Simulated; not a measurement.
Reactions of CH₆GeOSe, SMILES `[CH3][GeH]([OH])[SeH]`.

Gas-phase electronic energies from the program, PBE0-D4/def2-TZVP geometries. CCSD(T)/CBS is the MP2 limit (def2-TZVPP, def2-QZVPP) plus CCSD(T) − MP2 in def2-TZVPP, frozen cores. This one scheme is used for every species. No spin–orbit coupling; open shells (•) take unrestricted orbitals. def2 core potentials past Kr. For Ge, Se, Sn outer-core shells are correlated without core-valence functions, which leaves a few kJ/mol of doubt a bond. Scalar relativity is left out up to krypton. Each species was taken in one conformer, which may not be the lowest.

```csv
reaction,MP2/CBS(def2) (kcal/mol),CCSD(T)/CBS(def2) (kcal/mol)
`[CH3][GeH]([OH])[SeH]` + `[OH][SnH2][SH]` → `C[O][SnH2][SH]` + `[OH][GeH2][SeH]`,28.2,26.2
`[CH3][GeH]([OH])[SeH]` + NH₃ → `[CH3][GeH]([NH2])[OH]` + H₂Se,14.3,13.2
`[CH3][GeH]([OH])[SeH]` + H–F → `[CH3][GeH]([F])[SeH]` + H₂O,-6.2,-6.9
`[CH3][GeH]([OH])[SeH]` + H₂ → `[CH3][GeH2][SeH]` + H₂O,5.8,4.4
`[CH3][GeH]([OH])[SeH]` → `[CH3][Ge][OH]` + H₂Se,44.3,40.6
`[CH3][GeH]([OH])[SeH]` → `[OH][GeH]` + `C[SeH]`,56.5,52.4
`[CH3][GeH]([OH])[SeH]` + H₂S → `[OH][GeH]([SH])[SeH]` + CH₄,-14.6,-13.7
`[CH3][GeH]([OH])[SeH]` → `[CH3][GeH][OH]`• + `[SeH]`•,85.1,81.2
`[CH3][GeH]([OH])[SeH]` + `[OH][Ge][SH]` → `C[S][Ge][OH]` + `[OH][GeH2][SeH]`,14.1,13.9
```

Largest T1 diagnostic: 0.016, for `[OH][GeH]`.

Wall times of runs on species here (2 to 11 atoms): PBE0-D4/def2-TZVPP single point (22 runs), 0.05 to 7.5 s each; PBE0-D4/def2-TZVP vibrational analysis (19 runs), 0.15 s to 3 min each. They ran on 2 to 4 threads of various AMD EPYC, Arm Neoverse and Intel Xeon processors (where recorded). Some hosts were shared, and the program was a development build.
